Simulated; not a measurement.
A structure drawn as `C[Si](N)N`, with this starting geometry:

Cartesian coordinates in Å:
```
C 1.307 0.262 -0.643
Si -0.343 0.607 -0.089
N -1.393 -0.636 -0.555
N -0.536 0.348 1.585
H 2.092 0.954 -0.240
H 1.442 0.327 -1.775
H 1.673 -0.734 -0.384
H -2.281 -0.447 -0.013
H -1.691 -0.503 -1.570
H -0.583 -0.728 1.637
H 0.312 0.551 2.047
```

The species carries charge 0 and has multiplicity 2.

(1) Does it keep its bonds when the program relaxes it at PBE-D4/def2-SVP and then PBE0-D4/def2-TZVP?

(2) Give the relaxed structure. (Estimate.)

Atoms count as bonded under 1.1 times the sum of their covalent radii (H–H under 0.85 Å, pairs among N, O and F under 1.55 Å), and a drawn bond as lost past 1.3 times.

## Answers

(1) Yes, every drawn bond is still there and no new one forms.

(2) Computed: 
Z-matrix (Å, degrees):
```
C
Si 1 1.881
H 1 1.092 2 110.6
H 1 1.093 2 111.3 3 -119.8
H 1 1.095 2 110.0 3 119.7
N 2 1.726 1 105.6 3 -177.2
N 2 1.715 1 116.7 3 -61.2
H 6 1.008 2 119.1 1 179.7
H 6 1.008 2 119.6 1 -38.5
H 7 1.008 2 122.5 1 -76.7
H 7 1.004 2 122.6 1 86.9
```
All modes are real.

Wall times of runs on this molecule (11 atoms): PBE0-D4/def2-SVP single point, 1.4 s; PBE0-D4/def2-TZVP relaxation, 34 s; PBE0-D4/def2-TZVP vibrational analysis, 1.9 min. They ran on 4 threads of Arm Neoverse V2. The hosts were shared with other jobs. The program was a development build.
